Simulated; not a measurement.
Consider the ligand exchange at a B–Se bond: `FB[SeH]` + `FCS` → `FBSCF` + H₂Se.

Computed with an electronic-structure code on PBE0-D4/def2-TZVP structures; ΔE is electronic, products minus reactants. CBS: MP2 limit from def2 TZ/QZ plus the TZ coupled-cluster correction, frozen cores. DFT in def2-TZVPP. HSE06 is defined as in plane-wave codes. For Se outer-core shells are correlated without core-valence functions, which leaves a few kJ/mol of doubt a bond. Scalar relativity is left out up to krypton. One conformer a species, not always the lowest.

```tsv
level	ΔE (kcal/mol)
HSE06-D4	-1.7
BHLYP-D4	-2.0
PBE	-1.3
PBE0	-1.4
r2SCANh	-1.8
CCSD/def2-TZVPP	-1.3
CCSD(T)/def2-TZVPP	-1.4
HF/CBS(def2)	-1.5
```

(1) What does CCSD(T)/CBS give? (Estimate.)

Largest T1 diagnostic among the species: 0.013.

Results:

(1) The calculation gave: -1.2 kcal/mol. The listed levels differ from it by -0.5, -0.8, -0.1, -0.2, -0.6, -0.1, -0.2, -0.3 kcal/mol.

Leaving LDA and LC-ωPBE aside and taking each functional with its dispersion term where it has one, the values, not all of them listed here, spread over 1.3 kcal/mol, from B97M-V to PBE-QIDH. LDA lies −0.9 kcal/mol from PBE without D4. At CCSD(T), def2-SVP lies −2.0 kcal/mol from the extrapolated value and def2-TZVPP −0.2 kcal/mol.

CCSD(T)/CBS has its own doubt, a few kJ/mol and more with outer-core shells, so smaller differences from it don't rank the levels.

Wall times of runs on species here (3 to 8 atoms): CCSD(T)/def2-SVP single point (4 runs), 0.51 to 4.9 s each; PBE0-D4/def2-TZVPP single point (4 runs), 0.56 to 3.8 s each; PBE0-D4/def2-TZVP relaxation (4 runs), 3.7 to 39 s each; PBE0-D4/def2-TZVP vibrational analysis (4 runs), 4.5 s to 2.3 min each. They ran on 2 threads of AMD EPYC 7R13 or Arm Neoverse V1 (where recorded). Some hosts were shared, and the program was a development build.
